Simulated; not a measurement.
All-electron atom: Sc2+ in [Ar] 3d1 (the NIST ground configuration). All-electron calculation, Dirac Kohn-Sham, PBE, spin-unpolarised, spherical densities, finite nucleus; open shells fill j = l - 1/2 first; Fermi nuclear charge, rms radius 3.5459 fm. Program: a radial shooting solver on a logarithmic mesh with Libxc functionals.

Normalised radial functions P(r) = r R(r) (large component), r in bohr:

```
   r/bohr * 2p1/2, o 3p1/2 (the largest magnitude, 1.75, reaches the edge; | marks zero, & curves that meet)
 0.003472                             &
 0.003914                             &
 0.004449                             &
 0.005016                             &
 0.005701                             &
 0.006428                             &
 0.007306                             &
 0.008237                             &
 0.009362                             &
  0.01056                             &
    0.012                             o*
  0.01353                             o*
  0.01537                             o*
  0.01733                             o*
   0.0197                             |o*
  0.02221                             |o*
  0.02525                             |o*
  0.02846                             |o *
  0.03235                             |o *
  0.03648                             |o  *
  0.04146                             | o  *
  0.04674                             | o   *
  0.05312                             |  o    *
   0.0599                             |  o     *
  0.06808                             |   o      *
  0.07676                             |   o       *
  0.08724                             |    o        *
  0.09836                             |     o         *
   0.1118                             |     o            *
    0.126                             |      o             *
   0.1433                             |      o               *
   0.1615                             |       o               *
   0.1836                             |       o                 *
    0.207                             |       o                  *
   0.2352                             |      o                   *
   0.2652                             |     o                    *
   0.3015                             |    o                   *
   0.3399                             |  o                   *
   0.3863                             o                    *
   0.4356                           o |                 *
    0.495                        o    |              *
   0.5582                     o       |          *
   0.6344                  o          |       *
   0.7153                o            |     *
   0.8129              o              |   *
   0.9166              o              | *
    1.042              o              |*
    1.175               o             |*
    1.335                o            *
    1.505                  o          *
    1.711                    o        *
    1.929                      o      *
    2.192                        o    *
    2.472                          o  *
    2.809                           o *
    3.167                            o*
      3.6                            o*
    4.059                             &
    4.613                             &
    5.201                             &
    5.911                             &
```

2p1/2: eigenvalue -406.74 eV, 0 radial nodes, <r> = 0.306 bohr, 90 % of the charge inside 0.504 bohr. 3p1/2: eigenvalue -49.280 eV, 1 radial node at r = 0.391 bohr, <r> = 1.16 bohr, 90 % of the charge inside 1.78 bohr.

The run behind this needed 0.06 s of wall time on one thread (processor not recorded).
